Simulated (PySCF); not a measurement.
C6H8S2.
Geometry (GFN2-xTB, Å), atoms numbered from 1 in this order:
```xyz
16
C6H8S2 angstrom
C      2.745   -0.315    0.122
C      1.924    0.555    0.047
C      0.847    1.495   -0.039
S     -0.120    1.261   -1.582
C     -0.698   -0.440   -1.275
C     -1.578   -0.536   -0.037
C     -0.797   -0.319    1.251
S     -0.235    1.403    1.442
H      3.515   -1.025    0.187
H      1.210    2.522   -0.073
H      0.182   -1.079   -1.188
H     -1.255   -0.710   -2.171
H     -2.384    0.199   -0.104
H     -2.025   -1.534   -0.006
H     -1.424   -0.505    2.122
H      0.084   -0.963    1.293
```

Method: PySCF, TDDFT CAM-B3LYP/def2-SVPD, vertical, gas phase, core orbitals frozen in the response.

Transition dipole moments from the ground state, in atomic units and in the frame of the coordinates above (overall signs are arbitrary), for the states with f of 0.002 or more among the lowest 8:

| state | E (eV) | μx | μy | μz |
| --- | --- | --- | --- | --- |
| S1 | 4.902 | -0.006 | 0.009 | 0.199 |
| S2 | 5.271 | 0.247 | -0.113 | 0.013 |
| S4 | 5.907 | -0.290 | 0.069 | -0.014 |
| S5 | 6.141 | -0.008 | 0.011 | 0.261 |
| S6 | 6.235 | -0.224 | 0.184 | -0.015 |
| S7 | 6.319 | 0.007 | -0.009 | -0.152 |
| S8 | 6.568 | 0.025 | -0.026 | -0.564 |

Question: Work out the oscillator strengths.

Answer: f = (2/3) ΔE |μ|² with ΔE in hartree (27.2114 eV).

| state | \|μ\|² (au) | \|μ\| (D) | f |
| --- | --- | --- | --- |
| S1 | 0.040 | 0.51 | 0.005 |
| S2 | 0.074 | 0.69 | 0.010 |
| S4 | 0.089 | 0.76 | 0.013 |
| S5 | 0.068 | 0.66 | 0.010 |
| S6 | 0.084 | 0.74 | 0.013 |
| S7 | 0.023 | 0.39 | 0.004 |
| S8 | 0.320 | 1.44 | 0.051 |

Question: What is the point group, and which symmetry does each of these states have?

Answer: Cs. Polarised normal to the mirror plane, so A″: S1, S5, S7 and S8. Polarised in the mirror plane, so A′: S2, S4 and S6.

Question: What angle do the transition dipoles of S4 and S8 make?

Answer: |cos θ| = |μa·μb| / (|μa| |μb|) = 0.00, so θ ≈ 90° (taken between 0 and 90°, since the signs are arbitrary).

Question: What peak molar absorption coefficient would the strongest computed level give as a lone Gaussian band 0.3 eV wide at half height?

Answer: ε(max) = 2.175×10⁸ f / FWHM, with the width in cm⁻¹. S8: 2.175×10⁸ × 0.0515 / 2420 ≈ 4600 L mol⁻¹ cm⁻¹.

One conformer stands for the species.

Run time: the TDDFT CAM-B3LYP/def2-SVPD run behind this (16 atoms in its input) took 1.7 min of wall time on one thread of Arm Neoverse V1, with a peak memory of 1 GiB. The host was shared with other jobs.
